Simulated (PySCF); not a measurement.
Level of theory: TPSSh-D3(BJ)/def2-TZVP // BP86-D3(BJ)/def2-SVP (PySCF). Gas-phase values, no solvent. One relaxed conformer stands for a flexible species; it need not be the lowest. 

Reference species: [Mo(F)4(CH3)2] (neutral, multiplicity 1).

```json
{
 "HOMO–LUMO gap": "3.34 eV",
 "HOMO": "-8.09 eV",
 "mean_distance_from_the_central_atom_to_its_bonded_neighbours": "1.963 Å",
 "LUMO": "-4.75 eV"
}
```

Changed species: [Mo(F)3(CH3)3] (3 of 6 F replaced by CH3; the reference has 2 of 6 F replaced by CH3).

Task: Give the shifts of the HOMO–LUMO gap, HOMO, mean distance from the central atom to its bonded neighbours and LUMO.

Result: the HOMO–LUMO gap goes up by 0.52 eV, to 3.86 eV; the HOMO rises by 0.27 eV, to -7.82 eV; the mean distance from the central atom to its bonded neighbours goes up by 0.052 Å, to 2.015 Å; the LUMO increases by 0.79 eV, to -3.96 eV.
